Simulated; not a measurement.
Task: All-electron atom: Po V in [Hg]. All-electron calculation, Dirac Kohn-Sham, LDA (Slater exchange, Perdew-Wang correlation), spin-unpolarised, spherical densities, finite nucleus; Fermi nuclear charge, rms radius 5.5628 fm. Program: a radial shooting solver on a logarithmic mesh with Libxc functionals. Some entries of the table are withheld. Estimate them.

orbital,occ.,eigenvalue (hartree),<r^2> (bohr^2)
1s1/2,2,-3417.869,0.0003362
2s1/2,2,-617.6559,0.005025
2p1/2,2,(1),0.003519
2p3/2,4,(2),0.004697
3s1/2,2,-151.0212,0.03254
3p1/2,2,-140.3388,0.02947
3p3/2,4,-120.0855,0.03576
3d3/2,4,-102.4467,(3)
3d5/2,6,-98.16561,(4)
4s1/2,2,-36.24788,0.1549
4p1/2,2,-31.56828,0.1564
4p3/2,4,-26.53370,0.1870
4d3/2,4,-18.88638,0.1923
4d5/2,6,-17.94654,0.2027
4f5/2,6,(5),0.2161
5s1/2,2,-7.80257,0.7332
4f7/2,8,(6),0.2221
5p1/2,2,(7),0.8280
5p3/2,4,(8),1.005
5d3/2,4,-2.78465,(9)
5d5/2,6,-2.65414,(10)
6s1/2,2,-1.99546,3.937
6p1/2,0,-1.57386,4.985
6p3/2,0,-1.41981,5.909
7s1/2,0,-0.84741,15.70

Result: 
(1) 2p1/2 eigenvalue (hartree): -594.2721
(2) 2p3/2 eigenvalue (hartree): -504.1055
(3) 3d3/2 <r^2> (bohr^2): 0.02717
(4) 3d5/2 <r^2> (bohr^2): 0.02886
(5) 4f5/2 eigenvalue (hartree): -7.98848
(6) 4f7/2 eigenvalue (hartree): -7.76852
(7) 5p1/2 eigenvalue (hartree): -6.14500
(8) 5p3/2 eigenvalue (hartree): -5.13547
(9) 5d3/2 <r^2> (bohr^2): 1.480
(10) 5d5/2 <r^2> (bohr^2): 1.577

Run time: the calculation behind this took 0.17 s on one thread (processor not recorded).
